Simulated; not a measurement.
Values are calculated unless marked as measured or tabulated.
Nd3+, 57 electrons, occupied as [Kr] 4d10 4f4 5s1 5p6 (not the ground configuration).

Level of theory: Dirac Kohn-Sham, B86b exchange with PBE correlation, spin-unpolarised, spherical densities, finite nucleus; open shells are shared between the two j in proportion to 2j + 1; Fermi nuclear charge, rms radius 4.9123 fm (a radial shooting solver on a logarithmic mesh with Libxc functionals).

Energy parts (eV):
| part | energy |
|---|---|
| total | -261976.27 |
| kinetic | 282490.28 |
| electron-nucleus | -638523.51 |
| Hartree | 100131.79 |
| exchange-correlation | -6074.83 |

Orbitals (lengths in bohr, moments of r in powers of bohr):
| orbital | occ. | eigenvalue (eV) | <r^4> | small-component weight |
|---|---|---|---|---|
| 1s1/2 | 2 | -43389.63 | 1.526e-06 | 4.95e-02 |
| 2s1/2 | 2 | -7037.812 | 0.0002479 | 1.08e-02 |
| 2p1/2 | 2 | -6659.955 | 0.0001551 | 1.09e-02 |
| 2p3/2 | 4 | -6139.765 | 0.0001966 | 1.02e-02 |
| 3s1/2 | 2 | -1547.919 | 0.009922 | 3.36e-03 |
| 3p1/2 | 2 | -1386.492 | 0.009158 | 3.30e-03 |
| 3p3/2 | 4 | -1282.632 | 0.01095 | 3.10e-03 |
| 3d3/2 | 4 | -1001.474 | 0.008212 | 2.98e-03 |
| 3d5/2 | 6 | -979.0229 | 0.008681 | 2.93e-03 |
| 4s1/2 | 2 | -329.4673 | 0.2526 | 1.04e-03 |
| 4p1/2 | 2 | -268.5425 | 0.2938 | 9.72e-04 |
| 4p3/2 | 4 | -246.0600 | 0.3503 | 9.07e-04 |
| 4d3/2 | 4 | -145.9212 | 0.5318 | 7.54e-04 |
| 4d5/2 | 6 | -141.9490 | 0.5629 | 7.37e-04 |
| 4f5/2 | 1.71429 | -28.5172 | 4.531 | 3.93e-04 |
| 4f7/2 | 2.28571 | -28.0859 | 4.750 | 3.86e-04 |
| 5s1/2 | 1 | -66.5228 | 8.046 | 2.29e-04 |
| 5p1/2 | 2 | -49.7749 | 12.71 | 1.86e-04 |
| 5p3/2 | 4 | -46.4839 | 15.26 | 1.70e-04 |

The highest occupied level is 4f7/2 at -28.086 eV. Summed over all electrons, <r^2> = 37.24 bohr^2, which gives a Langevin (diamagnetic) susceptibility term of -29.5 x 10^-6 cm^3/mol.

Run time: the run behind this took 0.12 s (wall time) on one thread (processor not recorded).
